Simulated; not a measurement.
Results of the Gaussian-basis code of the program.

A structure relaxed at PBE0-D4/def2-TZVP, charge 0, multiplicity 1:

```
atom    x (Å)    y (Å)    z (Å)
  F1   1.4265  -1.2633   1.3459
  C2   0.6462  -0.5826   0.5316
  C3  -0.0786  -0.9118  -0.5360
 Ge4  -0.2585   0.9333  -0.1011
  F5  -1.7010   1.4658   0.7085
  H6  -0.3012  -1.8010  -1.1127
  H7   0.2666   2.1596  -0.8363
```

(1) Give its formula and SMILES.

(2) Summarise the bond lengths by kind.

## Answers

(1) C2H2F2Ge, `F[C]1=[CH][GeH]1[F]`.

(2) 1 × C–F 1.317 Å; 1 × C–C 1.332 Å; 2 × C–Ge 1.875 to 1.904 Å; 1 × C–H 1.083 Å; 1 × F–Ge 1.738 Å; 1 × Ge–H 1.523 Å.

Wall time of a run on this molecule (7 atoms): PBE0-D4/def2-TZVP relaxation, 17 s. It ran on 4 threads of Arm Neoverse V2. The host was shared, so the time is rough. The program was a development build.
